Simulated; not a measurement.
C12H16Se2Zr⁻, that is ZrCp2(SeMe)2 with one electron more. Total charge -1; doublet. Geometry PBE-D4/def2-SVP; atoms count from 1.

```xyz
31

Zr    0.545   -0.073   -0.117
C     1.325    0.156   -2.558
C     1.683   -1.145   -2.084
C     2.634   -0.963   -1.024
C     2.857    0.448   -0.848
C     2.044    1.127   -1.814
H     0.590    0.371   -3.344
H     1.293   -2.098   -2.459
H     3.144   -1.762   -0.472
H     3.558    0.918   -0.148
H     1.933    2.213   -1.905
C    -0.978   -0.850    1.719
C     0.201   -0.428    2.401
C     1.269   -1.276    2.007
C     0.748   -2.252    1.094
C    -0.645   -1.997    0.913
H    -1.965   -0.383    1.802
H     0.285    0.456    3.043
H     2.315   -1.186    2.330
H     1.318   -3.057    0.616
H    -1.334   -2.566    0.278
Se    0.393    2.508    0.733
C    -1.546    2.940    0.780
H    -1.990    2.680   -0.202
H    -1.678    4.023    0.986
H    -2.057    2.362    1.578
Se   -1.716    0.145   -1.703
C    -3.316   -0.051   -0.559
H    -3.331   -1.034   -0.045
H    -4.215    0.020   -1.203
H    -3.362    0.753    0.203
```

In the def2 sets Zr takes a core potential; there is no spin–orbit coupling. Single mean-field runs in def2-TZVP are fitted with def2-universal-jkfit. The highest occupied level of the relaxed charge -1 doublet lies above zero (up to 0.21 eV). By energy differences its removal costs 0.66 eV (each at its own geometry, to the charge 0 singlet, at PBE0-D4/def2-TZVP); self-interaction error and the lack of diffuse functions both raise the level. No other spin state of charge -1 was run.

Question: Estimate the Mulliken populations of the heavy atoms from the PBE0/def2-TZVP orbitals of the program.

Answer: 
```csv
atom,charge (e),spin (α − β),d electrons
Zr1,0.65,0.84,2.37
C2,-0.18,-0.02,–
C3,-0.20,0.07,–
C4,-0.19,-0.01,–
C5,-0.20,0.05,–
C6,-0.17,0.00,–
C12,-0.21,0.03,–
C13,-0.07,-0.02,–
C14,-0.20,-0.01,–
C15,-0.23,0.00,–
C16,-0.18,0.04,–
Se22,-0.45,-0.03,–
C23,-0.43,0.03,–
Se27,-0.44,0.03,–
C28,-0.45,0.00,–
```
Mulliken values and Mayer orders depend strongly on the basis.

Question: Where does the spin sit?

Answer: Summed by element: Zr 0.84, C 0.16, H 0.00, Se 0.01, of 1 unpaired in all. Largest on single atoms: Zr1 0.84, C3 0.07, C5 0.05.

Question: And the Mayer bond orders between bonded heavy atoms (over 0.3)?

Answer: Zr1–C3 0.31 (2.51 Å); Zr1–C4 0.34 (2.45 Å); Zr1–C5 0.36 (2.48 Å); Zr1–C12 0.32 (2.51 Å); Zr1–C16 0.32 (2.49 Å); Zr1–Se22 0.87 (2.72 Å); Zr1–Se27 0.76 (2.77 Å); C2–C3 1.29 (1.43 Å); C2–C6 1.36 (1.42 Å); C3–C4 1.23 (1.44 Å); C4–C5 1.20 (1.44 Å); C5–C6 1.27 (1.43 Å); C12–C13 1.30 (1.43 Å); C12–C16 1.23 (1.44 Å); C13–C14 1.36 (1.42 Å); C14–C15 1.24 (1.43 Å); C15–C16 1.30 (1.43 Å); Se22–C23 0.99 (1.99 Å); Se27–C28 1.02 (1.98 Å).
